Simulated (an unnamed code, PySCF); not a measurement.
**Lu(CN)3 in two programs**

Lu(CN)3 (singlet in the valence; each metal's 4f electrons, 14 of them, lie in its core potential, out of spins and levels), relaxed with PySCF 2.14.0, RKS PBE0, Lu lcecp-1-SVP with ECP60, C def2-SVP, N def2-SVP; non-relativistic Hamiltonian with scalar-relativistic core potentials where named; density fitting; no spin-orbit coupling:

```xyz
7

Lu    0.0000    0.0000    0.0000
C     2.2911    0.0000    0.0000
N     3.4570    0.0000    0.0000
C    -1.1455    1.9841    0.0000
N    -1.7285    2.9939    0.0000
C    -1.1455   -1.9841    0.0000
N    -1.7285   -2.9939    0.0000
```

There the HOMO–LUMO gap is 6.33 eV. The 4f levels lie in the core potential and are missing.

The same geometry by the unnamed code (PBE, PAW with the 4f shell of lanthanides and the 5f shell of actinides in the valence, a periodic box with 9 Å of vacuum):

| spin-orbit coupling | gap (eV) | largest force component (eV/Å) |
| --- | --- | --- |
| without | 3.70 | 0.81 |

Question: What does the run with spin-orbit coupling give?

Answer: gap (eV): 3.66, largest force component (eV/Å): 0.84. It took 40 s on 2 threads of Intel(R) Xeon(R) Platinum 8259CL CPU @ 2.50GHz (Skylake/Cascade Lake) (shared host), peak memory 2.7 GiB.

The spin-orbit runs use fully relativistic datasets of their own, so changes of a few hundredths of an eV needn't come from the coupling.

An lcecp potential fixes the number of 4f electrons, so in runs with it no electron can move into or out of that shell.

The two programs differ in functional, so their gaps don't test each other.
